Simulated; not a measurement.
Results of a calculation; reference values are marked as such.
Md10+, configuration [Rn] 5f5 (the NIST ground configuration). Level of theory: Dirac Kohn-Sham, LDA (Slater exchange, Perdew-Wang correlation), spin-unpolarised, spherical densities, point nucleus; open shells fill j = l - 1/2 first (a radial shooting solver on a logarithmic mesh with Libxc functionals).

Unscreened Slater integrals over Kohn-Sham orbitals (hartree). Large and small components are both included. Empty in this configuration: 5f7/2.

\begin{tabular}{lr}
integral & value \\ \hline
F0(6p3/2,6p3/2) & 0.67565 \\
F2(6p3/2,6p3/2) & 0.37346 \\
F0(6p3/2,5f5/2) & 0.78073 \\
F2(6p3/2,5f5/2) & 0.32756 \\
G2(6p3/2,5f5/2) & 0.15347 \\
G4(6p3/2,5f5/2) & 0.12580 \\
F0(6p3/2,6p1/2) & 0.71302 \\
G2(6p3/2,6p1/2) & 0.36011 \\
F0(6p3/2,6s1/2) & 0.72989 \\
G1(6p3/2,6s1/2) & 0.43031 \\
F0(6p3/2,5f7/2) & 0.77780 \\
F2(6p3/2,5f7/2) & 0.33081 \\
G2(6p3/2,5f7/2) & 0.16017 \\
G4(6p3/2,5f7/2) & 0.13032 \\
F0(5f5/2,5f5/2) & 1.0467 \\
F2(5f5/2,5f5/2) & 0.53888 \\
F4(5f5/2,5f5/2) & 0.36060 \\
F0(5f5/2,6p1/2) & 0.85483 \\
G2(5f5/2,6p1/2) & 0.23678 \\
F0(5f5/2,6s1/2) & 0.89225 \\
G3(5f5/2,6s1/2) & 0.23918 \\
F0(5f5/2,5f7/2) & 1.0381 \\
F2(5f5/2,5f7/2) & 0.53460 \\
F4(5f5/2,5f7/2) & 0.35770 \\
G2(5f5/2,5f7/2) & 0.53351 \\
G4(5f5/2,5f7/2) & 0.35708 \\
G6(5f5/2,5f7/2) & 0.26572 \\
F0(6p1/2,6p1/2) & 0.76215 \\
F0(6p1/2,6s1/2) & 0.78483 \\
G1(6p1/2,6s1/2) & 0.54654 \\
F0(6p1/2,5f7/2) & 0.85091 \\
G4(6p1/2,5f7/2) & 0.18846 \\
F0(6s1/2,6s1/2) & 0.81055 \\
F0(6s1/2,5f7/2) & 0.88773 \\
G3(6s1/2,5f7/2) & 0.24580 \\
F0(5f7/2,5f7/2) & 1.0298 \\
F2(5f7/2,5f7/2) & 0.53072 \\
F4(5f7/2,5f7/2) & 0.35516 \\
F6(5f7/2,5f7/2) & 0.26429 \\
\end{tabular}

The run behind this took 0.27 s (wall time) on one thread (processor not recorded).
